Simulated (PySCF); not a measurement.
Isomers of C7H4FNO, one GFN2-xTB conformer each. Single-point energies are computed at PBE0/pcSseg-1 (PySCF, gas phase, no added dispersion term), electronic only.

```tsv
SMILES	GFN2-xTB relative energy (kcal/mol)
O=C=Nc1cccc(F)c1	0.0
Fc1cc2ccncc2o1	12.2
N#CC1=C[C@@H]2O[C@H]1C=C2F	78.5
O=C=Nc1ccc(F)cc1	0.1
```

Conformers: `[O:1]=[C:2]=[N:3][c:4]1[cH:5][cH:6][cH:7][c:8]([F:9])[cH:10]1` with C2–N3–C4–C5 0°; `[O:1]=[C:2]=[N:3][c:4]1[cH:5][cH:6][c:7]([F:8])[cH:9][cH:10]1` with C2–N3–C4–C5 179°.

Q: What does PBE0/pcSseg-1 give for the same structures?

A: 
| SMILES | PBE0/pcSseg-1 E (Eh) | PBE0/pcSseg-1 (kcal/mol) | GFN2-xTB (kcal/mol) | point group |
| --- | --- | --- | --- | --- |
| O=C=Nc1cccc(F)c1 | -498.36868 | 0.0 | 0.0 | Cs |
| O=C=Nc1ccc(F)cc1 | -498.36797 | 0.4 | 0.1 | Cs |
| Fc1cc2ccncc2o1 | -498.34235 | 16.5 | 12.2 | Cs |
| N#CC1=C[C@@H]2O[C@H]1C=C2F | -498.24401 | 78.2 | 78.5 | C1 |

Both levels put the same isomer lowest; measured from each level's own lowest isomer, the values differ by up to 4.3 kcal/mol (Fc1cc2ccncc2o1: 12.2 against 16.5). As drawn, the lowest has an aromatic ring, a C=O bond and cumulated double bonds, which the highest lacks; the highest has a C≡N group and a C=C bond outside aromatic rings, which the lowest lacks. Neighbours under 2.5 kcal/mol apart (O=C=Nc1cccc(F)c1 and O=C=Nc1ccc(F)cc1) can change places with a better method, another conformer or zero-point energy.

Q: Which frontier levels, dipoles and rotational constants go with these structures?

A: 
```
                    SMILES  HOMO (eV, PBE0/pcSseg-1)  LUMO (eV)  dipole (D)       A, B, C (MHz)
          O=C=Nc1cccc(F)c1                     -7.22      -1.04        2.06  3605, 721.1, 600.9
          O=C=Nc1ccc(F)cc1                     -6.98      -0.94        1.00  5338, 640.9, 572.2
            Fc1cc2ccncc2o1                     -7.28      -1.13        2.19   4072, 1005, 805.9
N#CC1=C[C@@H]2O[C@H]1C=C2F                     -7.25      -2.20        2.88  3041, 972.1, 934.8
```

Time and hardware: 4 timed runs behind this (PBE0/pcSseg-1 NMR shielding; inputs of 14 atoms) needed 31 to 46 s of wall time each, on one thread of Arm Neoverse N1 or Arm Neoverse V1 (where recorded). Some hosts were shared, so the times are rough.
